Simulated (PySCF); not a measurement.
HO₃W, doublet, at a GFN2-xTB geometry (such geometries of metal compounds can be far from the true shape) (the multiplicity is a formal guess) (core potentials on W).

The PySCF input:
```python
from pyscf import gto, scf, dft

mol = gto.Mole()
mol.atom = '''
    W     0.014561   -0.017142    0.012853
    O     1.583558   -0.431956   -0.475748
    O    -0.526984   -0.811941    1.408410
    O    -0.998428    1.175441   -0.881335
    H    -1.542666    1.816169   -1.361747
'''
mol.basis = 'def2-sv(p)'
mol.ecp = {'W': 'def2-sv(p)'}
mol.charge = 0
mol.spin = 1
mol.verbose = 5
mol.build()

mf = dft.UKS(mol)
mf.xc = 'pbe'
mf.kernel()
```

### Question
What does this run give for the number of basis functions, nuclear repulsion energy, dipole moment, Mulliken (on the basis functions themselves) charges in atom order?

### Answer

```
Property                                                                                                    Result
------------------------------------------------------------------  ----------------------------------------------
number of basis functions                                                                                       69
nuclear repulsion energy                                                                               145.9528 Eh
dipole moment                                                                                               4.69 D
Mulliken (on the basis functions themselves) charges in atom order  W1 1.10, O2 -0.43, O3 -0.43, O4 -0.62, H5 0.37
```

These values belong to the state on which the SCF converged, which isn't shown to be the lowest.
